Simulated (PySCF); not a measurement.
Choosing a molecule for a target property.

All species are isolated and taken at one optimised geometry, non-relativistic unless stated; the electronic structure was computed with PySCF and density fitting.

Dipoles, sizes and rotational constants follow the conformer. The torsions of the flexible species, by atom-mapped SMILES:
- `[CH2:1]=[N:2][CH2:3][CH2:4][CH3:5]`: C1–N2–C3–C4 -125°, N2–C3–C4–C5 65°
- `[CH3:1][C@@H:2]([CH2:3][C:4]([F:5])([F:6])[F:7])[C:8](=[O:9])[Cl:10]`: C1–C2–C3–C4 -160°, C2–C3–C4–F5 -177°, C1–C2–C8–O9 -98°
- `[O:1]=[C:2]([Br:3])[c:4]1[cH:5][c:6]([F:7])[cH:8][o:9]1`: O1–C2–C4–C5 1°
- `[CH3:1]/[CH:2]=[CH:3]/[CH2:4][Cl:5]`: C2–C3–C4–Cl5 117°
- `[CH3:1][CH2:2][c:3]1[cH:4][cH:5][c:6]([CH3:7])[n:8][n:9]1`: C1–C2–C3–C4 -85°
- `[CH3:1][CH2:2]/[CH:3]=[N:4]\[CH3:5]`: C1–C2–C3–N4 -127°
- `[CH3:1][N:2]([CH3:3])[c:4]1[cH:5][cH:6][cH:7][n:8][cH:9]1`: C1–N2–C4–C5 -4°
- `[CH3:1][CH2:2][O:3][Si@@H:4]([CH3:5])[OH:6]`: C1–C2–O3–Si4 173°, C2–O3–Si4–C5 73°, H–O6–Si4–O3 52°

Problem. Wanted: lowest singlet excitation between 4 eV and 5 eV (TDDFT CAM-B3LYP/def2-SVPD) and dipole moment above 2 D (CAM-B3LYP/def2-SVPD), at PBE0-D3(BJ)/def2-SVP geometries. Which candidate meets both?
A. `CCc1ccc(C)nn1`
B. `O=C(Br)c1cc(F)co1`
C. `[CH3][Ti]([Cl])([Cl])[Cl]`
D. `C(N=C)CC`
E. `C/C=C/CCl`
F. `C[C@@H](CC(F)(F)F)C(=O)Cl`

Solution. B. Computed values:
```csv
species,lowest singlet excitation,dipole moment
[CH3][Ti]([Cl])([Cl])[Cl],3.49 eV,1.79 D
CCc1ccc(C)nn1,3.68 eV,3.92 D
O=C(Br)c1cc(F)co1,4.45 eV,2.83 D
C(N=C)CC,4.91 eV,1.43 D
C[C@@H](CC(F)(F)F)C(=O)Cl,5.17 eV,3.66 D
C/C=C/CCl,6.73 eV,2.49 D
```

Problem. Wanted: vertical ionisation energy below 8.8 eV (ΔSCF CAM-B3LYP/def2-SVPD) and HOMO–LUMO gap below 9.7 eV (CAM-B3LYP/def2-SVPD), at PBE0-D3(BJ)/def2-SVP geometries. Which candidate meets both?
A. `C(=O)([C@H](CC(F)(F)F)C)Cl`
B. `CCC1=NN=C(C)C=C1`
C. `CC/C=N\C`
D. `c1oc(C(=O)Br)cc1F`

Solution. B. Computed values:
| species | vertical ionisation energy | HOMO–LUMO gap |
| --- | --- | --- |
| CCC1=NN=C(C)C=C1 | 8.54 eV | 7.72 eV |
| CC/C=N\C | 9.10 eV | 9.34 eV |
| c1oc(C(=O)Br)cc1F | 9.75 eV | 7.55 eV |
| C(=O)([C@H](CC(F)(F)F)C)Cl | 11.08 eV | 10.01 eV |

Problem. Wanted: smallest rotational constant above 2 GHz (PBE0-D3(BJ)/def2-SVP) and static isotropic polarisability below 90 au (CAM-B3LYP/def2-SVPD), at PBE0-D3(BJ)/def2-SVP geometries. Which candidate meets both?
A. `CCCN=C`
B. `CN(C)c1cccnc1`
C. `C/C=C/CCl`
D. `CCO[Si@@H](C)O`

Solution. A. Computed values:
```
       species  smallest rotational constant  static isotropic polarisability
 CN(C)c1cccnc1                     0.937 GHz                         100.0 au
CCO[Si@@H](C)O                     1.274 GHz                          71.0 au
     C/C=C/CCl                     1.422 GHz                          67.2 au
        CCCN=C                     2.726 GHz                          59.1 au
```

Problem. Wanted: HOMO energy above -8.5 eV (CAM-B3LYP/def2-SVPD) and electronic spatial extent ⟨r²⟩ about the centre of nuclear charge above 800 bohr² (CAM-B3LYP/def2-SVPD), at PBE0-D3(BJ)/def2-SVP geometries. Which candidate meets both?
A. `O([Si@@H](C)O)CC`
B. `CN(C)c1cccnc1`
C. `C[C@@H](CC(F)(F)F)C(=O)Cl`
D. `[CH3][Ti]([Cl])([Cl])[Cl]`
E. `C(c1occ(c1)F)(Br)=O`
F. `C=NCCC`
G. `C/N=C\CC`

Solution. B. Computed values:
```csv
species,HOMO energy,electronic spatial extent ⟨r²⟩ about the centre of nuclear charge
[CH3][Ti]([Cl])([Cl])[Cl],-10.54 eV,1151 bohr²
C[C@@H](CC(F)(F)F)C(=O)Cl,-10.24 eV,1833 bohr²
O([Si@@H](C)O)CC,-9.32 eV,988 bohr²
C(c1occ(c1)F)(Br)=O,-9.03 eV,1972 bohr²
C=NCCC,-8.75 eV,511 bohr²
C/N=C\CC,-8.27 eV,558 bohr²
CN(C)c1cccnc1,-6.98 eV,1254 bohr²
```

Wall-clock times: PBE0-D3(BJ)/def2-SVP geometry optimisation (4 runs, 12 to 19 atoms), 16 to 79 s each; TDDFT CAM-B3LYP/def2-SVPD (9 runs, 8 to 19 atoms), 22 s to 11 min each. They ran on one thread of various Arm Neoverse and Intel Xeon processors (where recorded). This isn't a like-for-like benchmark. Some hosts were shared with other jobs, which can slow a run.
